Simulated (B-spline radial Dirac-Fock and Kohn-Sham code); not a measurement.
These are calculated numbers from a radial B-spline solver; the model is Dirac-Fock energy differences between relaxed states, corrected for Breit and QED terms. Free atoms and ions in their tabulated ground configurations, energies from the vacuum level.

Question: Order these levels by binding energy, lowest first.
A. Pr⁺ 3s
B. Se³⁺ 2s
C. Hs²⁺ 4d3/2
D. Tl³⁺ 4s
E. At⁴⁺ 4p1/2
F. Au⁶⁺ 4s

Answer: F (869.7 eV), D (891.7 eV), E (957.8 eV), C (1468.3 eV), A (1518.0 eV), B (1707.7 eV).

Question: Order these levels by binding energy, lowest first.
A. Ac⁴⁺ 4p1/2
B. Am⁴⁺ 4d3/2
C. Fm²⁺ 4s
D. Np⁵⁺ 4d3/2
E. Md⁵⁺ 4p1/2
F. La³⁺ 3s

Answer: D (887.7 eV), B (940.6 eV), A (1165.8 eV), F (1406.9 eV), E (1906.1 eV), C (1978.1 eV).

Question: Order these levels by binding energy, lowest first.
A. Np⁶⁺ 4p1/2
B. Mt⁴⁺ 4f5/2
C. Th⁶⁺ 4p3/2
D. Pu⁶⁺ 4s
E. Ra⁷⁺ 4p1/2
F. Ge⁵⁺ 2p1/2

Answer: B (956.6 eV), C (1048.1 eV), E (1156.1 eV), F (1342.9 eV), A (1426.4 eV), D (1653.8 eV).

Question: Order these levels by binding energy, lowest first.
A. In⁺ 3s
B. W²⁺ 4s
C. Cd⁶⁺ 3d5/2
D. Ti²⁺ 2p1/2
E. Eu⁵⁺ 4s
F. Sb²⁺ 3d3/2

Answer: E (451.6 eV), D (490.3 eV), C (514.9 eV), F (566.0 eV), B (626.8 eV), A (845.7 eV).
